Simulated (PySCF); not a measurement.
What settings do to a single point of [Ra(N2)]2+

The sound run of [Ra(N2)]2+ (singlet) uses PySCF 2.14.0, RKS r2SCAN, Ra CRENBL with ECP78, N def2-SVP; non-relativistic Hamiltonian with scalar-relativistic core potentials where named; density fitting; no spin-orbit coupling, grid (50, 194), threshold 1e-8 Eh and 55 cycles, at the relaxed geometry:

```xyz
3

Ra    0.0000    0.0000   -0.4999
N     0.0000    0.0000    2.5011
N     0.0000    0.0000    3.6047
```

There Ra1 has a Mulliken charge of 1.91 e and the dipole about the centre of mass is 1.55 D. Each run below changes one thing and starts from free metal ions and neutral atoms unless it says otherwise; with 55 cycles, smearing, a level shift and second-order steps follow where DIIS fails, and their cycles count. Energy shifts count from the sound run.

```csv
change,outcome,cycles,energy shift (eV),largest force component (eV/Å),charge on Ra1 (e),dipole about the centre of mass (D)
"start from the bare core Hamiltonian, limit 65 cycles",converged,11,0.0000,0.00,1.91,1.55
"grid (99, 590)",converged,8,-0.0033,0.00,1.91,1.55
threshold 1e-05,converged,6,0.0000,0.01,1.91,1.56
"charge changed by +4, spin kept, limit 83 cycles",not converged,83,–,–,–,–
```

(1) How does the run with this change end: all coordinates × 1.05?

Forces carry noise of the integration grid, about 0.01 to 0.03 eV/Å.

No frequency check is given that shows the relaxed geometry to be a minimum.

Results:

(1) outcome converged, cycles 8, energy shift (eV) 0.23, largest force component (eV/Å) 7.12, charge on Ra1 (e) 1.92, dipole about the centre of mass (D) 1.80.

Time and hardware: 7 timed runs behind this (inputs of 3 atoms; 1 unconverged or failed) lasted 2.6 to 16 s of wall time each (median 8.3 s), on 2 threads of AMD EPYC 7571. The hosts were shared with other jobs.
